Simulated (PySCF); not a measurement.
C4H7F3O2Si.
Bonds: C1–C2 (double), C2–O3, O3–Si4, Si4–O5, O5–C6, C6–C7, C7–F8, C7–F9, C7–F10. Hydrogens: H11, H12 on C1; H13 on C2; H14, H15 on Si4; H16, H17 on C6.

Computed geometry: GFN2-xTB, gas phase.

Question: List the bond lengths, angles and torsions at this level.

Answer: 
```
                bond  length (Å)
               C1=C2       1.320
               C2–O3       1.341
              O3–Si4       1.614
              Si4–O5       1.629
               O5–C6       1.369
               C6–C7       1.523
C7–F8, C7–F9, C7–F10       1.339
              C1–H11       1.074
              C1–H12       1.073
              C2–H13       1.084
    Si4–H14, Si4–H15       1.461
      C6–H16, C6–H17       1.098
```

Bonds in one row agree within 0.01 Å and their mean is given. A selection of angles:
```
    angle  degrees
 C1–C2–O3    126.4
C2–O3–Si4    130.9
O3–Si4–O5     96.2
Si4–O5–C6    127.3
 O5–C6–C7    112.8
 C6–C7–F8    110.9
C6–C7–F10    113.0
 F8–C7–F9    106.4
F8–C7–F10    106.9
```

Torsions: C1–C2–O3–Si4 -2° (synperiplanar); C2–O3–Si4–O5 -179° (antiperiplanar); O3–Si4–O5–C6 -170° (antiperiplanar); Si4–O5–C6–C7 -46° (synclinal); O5–C6–C7–F8 -171° (antiperiplanar). The mirror-image conformer, all signs reversed, is as good.

The 2 C–O bonds span 1.341 Å (C2–O3, drawn single) to 1.369 Å (O5–C6, drawn single), a spread of 0.028 Å. Of the pairs four or more bonds apart, Si4···F9 is among the closest relative to their van der Waals radii: 2.98 Å, 84 % of the sum of Bondi's values. Si4 (oxygen-bound silicon) has angles from 96.2° to 112.6°. The 2 C–C bonds span 1.320 Å (C1=C2, drawn double) to 1.523 Å (C6–C7, drawn single), a spread of 0.203 Å.

Point group: C1 (no symmetry element, even within 0.4 Å). No frequency check. One conformer, not necessarily the lowest.

Cost: the PBE0/pcSseg-1 NMR shielding run behind this (17 atoms in its input) took 40 s of wall time on one thread (processor not recorded).
